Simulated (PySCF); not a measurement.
Labels have come off several samples. The candidates:

A. SMILES c1n(C)ccc1
B. `InChI=1S/C5H7N/c1-2-3-4-5-6/h2-3H,4H2,1H3/b3-2-`
C. SMILES FC(F)[C@@]12C=CC[C@]1(F)C2

Spectrum 1. 1H NMR (500 MHz, computed): δ 6.54 (m, 2H), 6.35 (m, 2H), 3.75 (s, 3H). 13C{1H} NMR (computed): δ 123.8 (CH), 114.5 (CH), 36.8 (CH3).

Spectrum 2. 1H NMR (500 MHz, computed): δ 6.44 (m, 1H), 5.99 (m, 1H), 5.75 (m, 1H), 3.23 (m, 1H), 2.91 (m, 1H), 1.71 (m, 1H), 0.43 (m, 1H). 13C{1H} NMR (computed): δ 140.5 (CH), 136.9 (CH), 121.5 (CH), 89.2 (C), 44.8 (C), 44.3 (CH2), 27.2 (CH2).

Spectrum 3. 1H NMR (500 MHz, computed): δ 6.08 (dqt, J = 12.5, 7.9, 1.7 Hz, 1H), 5.69 (dtq, J = 12.5, 9.1, 2.5 Hz, 1H), 3.03 (dd, J = 9.1, 1.7 Hz, 2H), 1.87 (dd, J = 7.9, 2.5 Hz, 3H). 13C{1H} NMR (computed): δ 138.7 (CH), 126.2 (CH), 121.3 (C), 16.1 (CH2), 16.0 (CH3).

Level of theory: σ from GIAO-PBE0/pcSseg-1, B3LYP/pcJ-1 coupling constants (spin–dipole term left out of most H,H and C,H couplings), GFN2-xTB geometry, in PySCF 2.14 (isolated molecule, averaged over atoms made equivalent by symmetry, fast rotation or ring inversion, non-relativistic Hamiltonian, single conformer).

References, each an isolated molecule treated in the same way: 1H, 13C against TMS. Multiplet labels drop J under 1 Hz and among equivalent protons, and merge close values. Unscaled 3J(H,H) run several per cent high. Splittings of carbon signals by F and P are missing where no couplings were computed. Where no couplings were computed, multiplicities follow the n + 1 count of equivalent neighbours, and m marks all less simple cases (inequivalent or close neighbours, rings, F or P nearby). Shifts are as computed. Against solution values, carbons near 30 ppm lie about +3 ppm off and those near 130 ppm about +5 ppm. Of 1211 compounds with measured shifts, 218 miss one by over three times the rms of a fit or turn the order of signals round; such compounds aren't used in these exercises.

Problem. Match each spectrum to its structure.

Solution. 1–A, 2–C, 3–B.

- Spectrum 1 (A): 3 13C signals; δC 36.8 is a methyl carbon bonded to N; δH 6.54 is the hydrogen on an aromatic CH next to a ring nitrogen.
- Spectrum 2 (C): 7 13C signals; δC 140.5 is an alkene CH; δC 136.9 is an alkene CH.
- Spectrum 3 (B): 5 13C signals; δC 138.7 is an alkene CH; δC 126.2 is an alkene CH.

Wall times: PBE0/pcSseg-1 NMR shielding (3 runs, 13 to 17 atoms), 12 to 30 s each; B3LYP/pcJ-1 indirect spin-spin coupling (2 runs, 13 atoms), 30 to 34 s each. They ran on one thread (processor not recorded). The times give a sense of scale, and aren't a controlled comparison.
